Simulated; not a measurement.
Series: H-ended Ge [110] rods of face-fused adamantane cages. Isolated molecules, 0 K electronic values unless said otherwise. Each species was relaxed from one start; no search for lower structures was made at this level. All members: neutral, multiplicity 1. Level: PBE-D3(BJ)/def2-SVP.

```
species                 n (atoms other than H)     1/n  HOMO–LUMO gap (eV)
----------------------  ----------------------  ------  ------------------
Ge26H32 rod of 5 cages                      26  0.0385            withheld
Ge22H28 rod of 4 cages                      22  0.0455                3.80
Ge18H24 rod of 3 cages                      18  0.0556                4.11
Ge14H20 rod of 2 cages                      14  0.0714                4.59
Ge10H16 rod of 1 cage                       10  0.1000                5.12
```

Problem. Fit HOMO–LUMO gap = a + b·x to the 4 complete rows by least squares, with x = 1/n. Give a, b and the rms residual, and predict the withheld value.

Solution. Means of the 4 rows: x̄ = 0.068125, ȳ = 4.405 eV. Σ(x − x̄)² = 0.0016955 and Σ(x − x̄)(y − ȳ) = 0.04078, so b = 24.052 and a = ȳ − b·x̄ = 2.766 eV. The rms residual is 0.067 eV. At x = 0.0385 the line gives 3.69 eV, outside the range of the fitted rows. The run for Ge26H32 rod of 5 cages gave 3.50 eV, so the line is off by 0.19 eV, more than twice the rms residual.

Codes: unnamed code.
